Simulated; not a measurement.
Reaction (ligand exchange at the Si–O bond): `[SiH3][O][Zn][O][SiH3]` + `C=CNC` → `C=CN(C)[SiH3]` + `[OH][Zn][O][SiH3]`

Gas-phase electronic energies from the program, PBE0-D4/def2-TZVP geometries. CCSD(T)/CBS adds triple-zeta CCSD(T) − MP2 to the extrapolated MP2 energy (def2 sets, frozen cores). Functionals use def2-TZVPP. Scalar relativity is left out up to krypton. Each species was taken in one conformer, which may not be the lowest.

```csv
level,ΔE (kJ/mol)
r2SCANh-D4,53.1
MP2/CBS(def2),45.9
```

**Question.** What does CCSD(T)/CBS give? (Best estimate.)

**Answer.** The program gave: +50.2 kJ/mol. The listed levels differ from it by 2.9, -4.3 kJ/mol.

Largest T1 diagnostic among the species: 0.016.

From r2SCAN to r2SCAN0 (25 % exact exchange), in def2-TZVPP and without D4, ΔE moves by +3.3 kJ/mol. The D4 term adds −8.4 kJ/mol with B3LYP and −4.6 kJ/mol with PBE0; it sums over pairs of atoms, weighted by their polarisabilities, and B3LYP, whose exchange is more repulsive, gets the larger term.

B3LYP here is the variant with VWN-RPA as its local correlation; programs differ in this.

CCSD(T)/CBS has its own doubt, a few kJ/mol, so smaller differences from it don't rank the levels.

Wall times of runs on species here: PBE0-D4/def2-TZVP vibrational analysis (4 runs), 68 s to 3.8 min each. They ran on 2 to 4 threads of various AMD EPYC, Arm Neoverse and Intel Xeon processors (where recorded), plus one NVIDIA H100 GPU for one of the runs. Some shared hosts and GPUs; development build.
